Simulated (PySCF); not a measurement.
Isomers of C5H9NOSi, mass 127.045 u with the commonest isotopes. The calculation used PBE0-D3(BJ)/def2-SVP geometry optimisation, gas phase (PySCF 2.14.0). One conformer each, none proved a minimum here; rigid rotors.

Task: Order these by out-of-plane moment Σ m c² = (Ia + Ib − Ic)/2, largest first.
A. `[CH3:1][C@:2]1([C:3]#[N:4])[CH2:5][CH2:6][SiH2:7][O:8]1` with C1–C2–C5–C6 -162°, C2–C5–C6–Si7 35°, C5–C6–Si7–O8 -18°, C6–Si7–O8–C2 -5°
B. `[CH3:1][O:2][SiH2:3][n:4]1[cH:5][cH:6][cH:7][cH:8]1` with C1–O2–Si3–N4 56°, O2–Si3–N4–C5 71°
C. `[N:1]#[C:2][C@@H:3]1[CH2:4][SiH2:5][CH2:6][CH2:7][O:8]1` with C2–C3–C4–Si5 -176°, C3–C4–Si5–C6 39°, C4–Si5–C6–C7 -40°, Si5–C6–C7–O8 56°
D. `[N:1]#[C:2][C@@H:3]1[CH2:4][O:5][CH2:6][CH2:7][SiH2:8]1` with C2–C3–C4–O5 179°, C3–C4–O5–C6 74°, C4–O5–C6–C7 -74°, O5–C6–C7–Si8 56°
E. `[CH3:1][Si@@H:2]1[CH2:3][CH2:4][C@H:5]([C:6]#[N:7])[O:8]1` with C1–Si2–C3–C4 -132°, Si2–C3–C4–C5 33°, C3–C4–C5–C6 79°, C4–C5–O8–Si2 30°
F. `[CH3:1][n:2]1[cH:3][cH:4][cH:5][c:6]1[O:7][SiH3:8]` with C5–C6–O7–Si8 1°

Result: A (84.15 u·Å²), E (65.93 u·Å²), B (61.40 u·Å²), D (17.75 u·Å²), C (15.66 u·Å²), F (4.63 u·Å²).

Task: Order these by rotational constant C, largest first.
A. `[N:1]#[C:2][C@@H:3]1[CH2:4][O:5][CH2:6][CH2:7][SiH2:8]1` with C2–C3–C4–O5 179°, C3–C4–O5–C6 74°, C4–O5–C6–C7 -74°, O5–C6–C7–Si8 56°
B. `[N:1]#[C:2][C@@H:3]1[CH2:4][SiH2:5][CH2:6][CH2:7][O:8]1` with C2–C3–C4–Si5 -176°, C3–C4–Si5–C6 39°, C4–Si5–C6–C7 -40°, Si5–C6–C7–O8 56°
C. `[CH3:1][n:2]1[cH:3][cH:4][cH:5][c:6]1[O:7][SiH3:8]` with C5–C6–O7–Si8 1°
D. `[CH3:1][C@:2]1([C:3]#[N:4])[CH2:5][CH2:6][SiH2:7][O:8]1` with C1–C2–C5–C6 -162°, C2–C5–C6–Si7 35°, C5–C6–Si7–O8 -18°, C6–Si7–O8–C2 -5°
E. `[CH3:1][Si@@H:2]1[CH2:3][CH2:4][C@H:5]([C:6]#[N:7])[O:8]1` with C1–Si2–C3–C4 -132°, Si2–C3–C4–C5 33°, C3–C4–C5–C6 79°, C4–C5–O8–Si2 30°
F. `[CH3:1][O:2][SiH2:3][n:4]1[cH:5][cH:6][cH:7][cH:8]1` with C1–O2–Si3–N4 56°, O2–Si3–N4–C5 71°

Result: D (1346 MHz), E (1221 MHz), F (1032 MHz), A (974.2 MHz), B (929.3 MHz), C (909.4 MHz).

Task: Order these by rotational constant A, largest first.
A. `[N:1]#[C:2][C@@H:3]1[CH2:4][SiH2:5][CH2:6][CH2:7][O:8]1` with C2–C3–C4–Si5 -176°, C3–C4–Si5–C6 39°, C4–Si5–C6–C7 -40°, Si5–C6–C7–O8 56°
B. `[CH3:1][C@:2]1([C:3]#[N:4])[CH2:5][CH2:6][SiH2:7][O:8]1` with C1–C2–C5–C6 -162°, C2–C5–C6–Si7 35°, C5–C6–Si7–O8 -18°, C6–Si7–O8–C2 -5°
C. `[N:1]#[C:2][C@@H:3]1[CH2:4][O:5][CH2:6][CH2:7][SiH2:8]1` with C2–C3–C4–O5 179°, C3–C4–O5–C6 74°, C4–O5–C6–C7 -74°, O5–C6–C7–Si8 56°
D. `[CH3:1][O:2][SiH2:3][n:4]1[cH:5][cH:6][cH:7][cH:8]1` with C1–O2–Si3–N4 56°, O2–Si3–N4–C5 71°

Result: D (3554 MHz), A (3356 MHz), C (3030 MHz), B (2497 MHz).

```json
{"SMILES": "CO[SiH2]n1cccc1", "point group": "C1", "Ia (u·Å²)": "142.19", "Ib (u·Å²)": "470.18", "Ic (u·Å²)": "489.58", "κ": "-0.97", "μa (D)": "0.92", "μb (D)": "0.62", "μc (D)": "0.60"}
{"SMILES": "N#C[C@@H]1C[SiH2]CCO1", "point group": "C1", "Ia (u·Å²)": "150.61", "Ib (u·Å²)": "424.52", "Ic (u·Å²)": "543.81", "κ": "-0.78", "μa (D)": "4.48", "μb (D)": "0.04", "μc (D)": "0.97"}
{"SMILES": "C[C@]1(C#N)CC[SiH2]O1", "point group": "C1", "Ia (u·Å²)": "202.42", "Ib (u·Å²)": "341.39", "Ic (u·Å²)": "375.51", "κ": "-0.77", "μa (D)": "2.10", "μb (D)": "2.42", "μc (D)": "2.16"}
{"SMILES": "C[Si@@H]1CC[C@H](C#N)O1", "point group": "C1", "Ia (u·Å²)": "205.91", "Ib (u·Å²)": "339.80", "Ic (u·Å²)": "413.84", "κ": "-0.57", "μa (D)": "2.13", "μb (D)": "2.70", "μc (D)": "0.43"}
{"SMILES": "N#C[C@@H]1COCC[SiH2]1", "point group": "C1", "Ia (u·Å²)": "166.82", "Ib (u·Å²)": "387.44", "Ic (u·Å²)": "518.75", "κ": "-0.68", "μa (D)": "4.20", "μb (D)": "0.78", "μc (D)": "0.31"}
{"SMILES": "Cn1cccc1O[SiH3]", "point group": "–", "Ia (u·Å²)": "153.25", "Ib (u·Å²)": "411.74", "Ic (u·Å²)": "555.72", "κ": "-0.73", "μa (D)": "0.43", "μb (D)": "1.46", "μc (D)": "0.02"}
```

Cost: 6 timed runs behind this (PBE0-D3(BJ)/def2-SVP geometry optimisation; inputs of 17 atoms) needed 56 s to 8.3 min of wall time each (median 3 min), on one thread of Intel Xeon at 2.5 GHz (where recorded). Some hosts were shared, so the times are rough.
